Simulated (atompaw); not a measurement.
**N: PAW (atompaw) pseudisation with PBE, scalar-relativistic reference atom.**

N (Z = 7), PAW, made with atompaw 4.2.0.5 (PBE, scalar-relativistic). Core [He], reference 2s2 2p2.5 (charge +0.5). Waves: 2s (bound): rc 2.55 bohr; 2s channel at 1.1 Ry: rc 2.55 bohr; 2p (bound): rc 2.55 bohr; 2p channel at -0.2 Ry: rc 2.55 bohr. Local part: troulliermartins scheme with l = 2 at 1 Ry, radius 2.00 bohr. Core correction: smooth core density matched at 2.00 bohr. Augmentation charge: besselshape compensation charge, radius 2.25 bohr; PAW radius 2.55 bohr; waves and projectors: custom polynom2 7 10 vanderbiltortho.

All-electron outer shells of the reference configuration (PBE, scalar-relativistic, ld1.x):

| shell | level (eV) | outermost node (bohr) | outermost maximum (bohr) |
| --- | --- | --- | --- |
| 2s | -25.12 | 0.32 | 1.00 |
| 2p | -13.44 | – | 0.94 |

Task: Does the generator finish with these settings?

Result: Yes, a potential is produced.

Task: Estimate the cutoffs (Ry, on a coarse ladder) from which the occupation-weighted sum of valence levels, in a spherical-Bessel basis at the reference potential, stays within 10 and 1 mRy of its value at 400 Ry.

Result: 18 Ry and 40 Ry.

Task: What does a ghost test show?

Result: No extra level below or beside the all-electron valence levels (s, p, d, f tested).

Task: Is the overlap operator S = 1 + Σ q|β⟩⟨β| positive definite (Bessel basis up to 400 Ry)?

Result: Yes: its lowest eigenvalue is 0.70 (s channel).

Task: Which valence shell sets the plane-wave cutoff?

Result: 2p: its level needs 25 Ry to come within 1 mRy, against 18 Ry for 2s.

Time and hardware: the atompaw run behind this took 1 s on one thread (processor not recorded).
